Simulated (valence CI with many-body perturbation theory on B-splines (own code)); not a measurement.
Hyperfine factors and g values of Fl⁸⁰⁺

Computed by valence CI with perturbative core correlation (CI+MBPT): six valence electrons over a frozen Dirac-Fock core [Ar] 3d10, radial functions for each j: 9 s, 9 p, 8 d, 6 f, 3 g, 1 h, with the one-electron correlation potential Σ1, the two-electron term Σ2, the three-electron term Σ3, Breit, model QED; selected CI, second order for the rest, scaled by the run's own slope (own B-spline code, finite nucleus).

The last digits are not significant, and no measured levels were compared; by estimate large intervals hold to a few tenths of a per cent, small ones and those within an open d or f shell to about a per cent. Among the levels kept, up to 720 cm⁻¹ of a level comes from second order outside the variational space, and about a tenth of that is noise between levels of different J, which matters for small intervals. The start configuration was taken from a lighter ion of the sequence.

A/g_I is the dipole constant over the nuclear g factor μ/I (μ in nuclear magnetons, uniformly magnetised nucleus), B/Q the quadrupole constant per barn. Both hold the static response of the core; the bare values leave it out. Large factors of s and p1/2 electrons are usually good to 5 to 10 %; those of open d and f shells near neutrality can be off by tens of per cent, and small factors of p3/2, d and f electrons come from cancelling terms and can be off by a factor of two or in sign, in half-filled shells by more. B is blank for J = 1/2, where it vanishes, and for nearly pure S terms. Energies count from the lowest level. Levels with J = 0 are left out.

Levels are named by their leading jj configuration (3d3/2^4 stands for four electrons in 3d with j = 3/2), which in mixed levels can hold well under half, so a name can repeat and another be missing.

```tsv
Level	E (eV)	g	A/g_I (MHz)	A/g_I bare	B/Q (MHz/b)	B/Q bare
(4s^2 4p1/2^2 4p3/2^2) J=2	0.0	1.321	314000	301000	26400	25900
(4s^2 4p1/2^2 4p3/2 4d3/2) J=2	307.1	1.044	243000	236000	-7440	-7260
(4s^2 4p1/2^2 4p3/2 4d3/2) J=1	314.7	1.071	238000	232000	-361000	-354000
(4s^2 4p1/2^2 4p3/2 4d3/2) J=3	314.9	1.062	241000	235000	892000	875000
(4s^2 4p1/2^2 4p3/2 4d5/2) J=4	493.2	1.239	153000	149000	873000	853000
(4s^2 4p1/2^2 4p3/2 4d5/2) J=2	502.8	1.210	82200	81600	-507000	-496000
(4s^2 4p1/2^2 4p3/2 4d5/2) J=3	520.5	1.216	133000	130000	-87800	-86200
(4s^2 4p1/2^2 4p3/2 4d5/2) J=1	528.0	1.069	-135000	-124000	109000	107000
(4s^2 4p1/2^2 4d3/2^2) J=2	620.3	0.773	171000	171000	652	613
(4s^2 4p1/2^2 4d3/2 4d5/2) J=3	812.1	1.061	92900	93600	6690	5590
(4s^2 4p1/2^2 4d3/2 4d5/2) J=4	814.6	1.031	110000	110000	391000	382000
(4s^2 4p1/2^2 4d3/2 4d5/2) J=2	820.1	1.125	68100	68900	-112000	-111000
(4s^2 4p1/2^2 4d3/2 4d5/2) J=1	825.9	1.493	-25100	-24600	46300	45200
(4s^2 4p1/2^2 4p3/2 4f5/2) J=3	839.3	0.984	110000	110000	-152000	-151000
(4s^2 4p1/2^2 4p3/2 4f5/2) J=2	844.6	0.920	58100	61700	-484000	-475000
(4s^2 4p1/2^2 4p3/2 4f5/2) J=1	847.7	0.482	-180000	-161000	82100	79100
(4s^2 4p1/2^2 4p3/2 4f5/2) J=4	856.7	1.052	128000	127000	597000	581000
(4s^2 4p1/2^2 4p3/2 4f7/2) J=5	902.8	1.189	107000	104000	775000	750000
(4s^2 4p1/2^2 4p3/2 4f7/2) J=3	903.4	1.138	19500	21500	-607000	-599000
(4s^2 4p1/2^2 4p3/2 4f7/2) J=4	905.4	1.154	78800	77700	-216000	-217000
(4s^2 4p1/2^2 4p3/2 4f7/2) J=2	917.9	1.037	-125000	-116000	222000	212000
(4s^2 4p1/2^2 4d5/2^2) J=4	1019.0	1.178	60100	60600	94800	92100
(4s^2 4p1/2^2 4d5/2^2) J=2	1023.7	1.187	57400	58100	-62200	-60500
(4s^2 4p1/2 4p3/2^3) J=1	1046.4	1.488	-2320000	-2270000	-385000	-377000
(4s^2 4p1/2 4p3/2^3) J=2	1053.7	1.147	2950000	2880000	-798000	-781000
(4s^2 4p1/2^2 4d3/2 4f5/2) J=4	1138.7	0.821	84900	88500	171000	165000
(4s^2 4p1/2^2 4d3/2 4f5/2) J=2	1145.6	0.823	46300	51100	-97300	-97400
(4s^2 4p1/2^2 4d3/2 4f5/2) J=3	1158.9	0.816	71700	75600	-24600	-26900
(4s^2 4p1/2^2 4d3/2 4f5/2) J=1	1169.9	0.877	-71600	-62900	20700	19200
(4s^2 4p1/2^2 4d3/2 4f7/2) J=4	1210.8	1.058	49300	51000	-44400	-50000
(4s^2 4p1/2^2 4d3/2 4f7/2) J=3	1216.6	1.136	19500	21600	-113000	-116000
(4s^2 4p1/2^2 4d3/2 4f7/2) J=5	1220.1	1.028	63800	65400	160000	150000
(4s^2 4p1/2^2 4d3/2 4f7/2) J=2	1223.7	1.301	-55900	-53300	51000	45300
```

The run behind this took 11 min of wall time on one thread of Intel Xeon at 2.3 GHz. The host was shared with other jobs, which can slow a run.
